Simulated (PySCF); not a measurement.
Species: C6H8NO2 (charge -1).
SMILES with atom numbers: `[H]/[N:9]=[CH:8]\[CH2:7]/[C:5](=[CH:4]/[C:2]([CH3:1])=[O:3])[O-:6]` (hydrogens: H10, H11, H12 on C1; H13 on C4; H14, H15 on C7; H16 on C8; H17 on N9)
Bond orders are those of one Lewis drawing.

Method: PBE0-D3(BJ)/def2-SVP geometry optimisation, gas phase in PySCF 2.14.0; density fitting, grid level 1; the optimiser is geomeTRIC in internal coordinates, started from a GFN2-xTB structure with every atom displaced at random (about 0.01 Å).

Step 1: E = -11914.9805 eV
```
atom  x, y, z in Å  |  force x, y, z in eV/Å
C1      2.2831    0.5837    1.4400    0.199   0.054   0.101
C2      2.1457   -0.1163    0.0958   -0.327  -0.134  -0.100
O3      3.1609   -0.3102   -0.5841   -0.059   0.021   0.048
C4      0.8233   -0.5092   -0.3189    0.554   0.145   0.092
C5     -0.3695   -0.3379    0.4003   -0.333  -0.120  -0.165
O6     -0.5603    0.0969    1.5433    0.046   0.173   0.122
C7     -1.6610   -0.7644   -0.3903    0.017  -0.208   0.095
C8     -1.9998    0.2012   -1.4695    0.437   0.119  -0.262
N9     -2.8344    1.1607   -1.4449   -0.281   0.057   0.212
H10     1.7849    0.0239    2.2419   -0.017  -0.067   0.024
H11     1.7770    1.5618    1.4354   -0.025   0.012  -0.072
H12     3.3570    0.7213    1.6510   -0.081  -0.012  -0.028
H13     0.7803   -0.9870   -1.2998   -0.021  -0.007  -0.108
H14    -2.4722   -0.8103    0.3515   -0.013  -0.032   0.021
H15    -1.4945   -1.7660   -0.8261   -0.052   0.072   0.027
H16    -1.3771    0.1172   -2.3885   -0.152  -0.032   0.170
H17    -3.3137    1.1597   -0.5285    0.108  -0.042  -0.177
```

Step 2: E = -11914.9871 eV
```
atom  x, y, z in Å  |  force x, y, z in eV/Å
C1      2.3000    0.5630    1.4591   -0.031   0.034   0.072
C2      2.1500   -0.1205    0.1071   -0.113   0.026   0.037
O3      3.1702   -0.3236   -0.5609    0.036  -0.056  -0.097
C4      0.8324   -0.4838   -0.3258    0.080  -0.023  -0.083
C5     -0.3748   -0.2923    0.3741    0.090  -0.018   0.006
O6     -0.5469    0.1956    1.5008   -0.156   0.049   0.001
C7     -1.6643   -0.7486   -0.3965    0.281  -0.169   0.016
C8     -2.0059    0.1992   -1.4940   -0.143   0.068   0.282
N9     -2.8833    1.1203   -1.4316   -0.057   0.079  -0.211
H10     1.7898    0.0002    2.2539    0.005   0.002   0.010
H11     1.8075    1.5489    1.4519   -0.014  -0.017  -0.005
H12     3.3736    0.6809    1.6708   -0.012  -0.016  -0.020
H13     0.7951   -0.9629   -1.3097    0.002  -0.006  -0.017
H14    -2.4744   -0.7833    0.3483    0.005   0.006  -0.023
H15    -1.4982   -1.7567   -0.8103    0.005  -0.018   0.012
H16    -1.4056    0.1186   -2.4207   -0.035   0.039   0.082
H17    -3.3355    1.0702   -0.5078    0.057   0.021  -0.060
```

Task: Estimate the geometry and energy of step 3. (The exact step hangs on the optimiser's Hessian estimate; all steps are aligned on step 2, rigid shifts and turns removed.)

Result: E = -11914.9925 eV, largest force 0.310 eV/Å
```
atom  x, y, z in Å  |  force x, y, z in eV/Å
C1      2.3153    0.5365    1.4722   -0.134   0.020  -0.024
C2      2.1518   -0.1118    0.1029    0.058   0.063   0.046
O3      3.1633   -0.3120   -0.5791    0.132  -0.035  -0.053
C4      0.8365   -0.4542   -0.3316   -0.300  -0.076  -0.017
C5     -0.3712   -0.2588    0.3749    0.167   0.064   0.038
O6     -0.5543    0.2621    1.4871    0.001  -0.051  -0.097
C7     -1.6518   -0.7501   -0.3764   -0.085   0.172   0.079
C8     -2.0184    0.1961   -1.4725   -0.151  -0.088  -0.127
N9     -2.9203    1.0981   -1.4862    0.174  -0.152   0.058
H10     1.8092   -0.0474    2.2563    0.024   0.045  -0.012
H11     1.8227    1.5226    1.4839    0.003  -0.035   0.041
H12     3.3893    0.6452    1.6750    0.051  -0.009   0.011
H13     0.7925   -0.9256   -1.3219    0.002   0.010   0.088
H14    -2.4574   -0.7984    0.3729    0.019   0.007   0.013
H15    -1.4703   -1.7558   -0.7849   -0.006  -0.006  -0.087
H16    -1.4096    0.1034   -2.3849    0.158   0.028  -0.103
H17    -3.3976    1.0751   -0.5793   -0.113   0.043   0.148
```

The energy changes by -0.0055 eV. The first-order estimate −F·Δx gives -0.0317 eV and the mean of the old and new forces, exact on a quadratic surface, -0.0055 eV. The step makes an angle of 74° with the force vector and moves no atom by more than 0.095 Å.

The cost below is that of the whole optimisation. On Intel Xeon Platinum 8259CL at 2.50 GHz, one thread (shared host), this took 8.7 min wall and 0.68 GiB of memory at its peak.
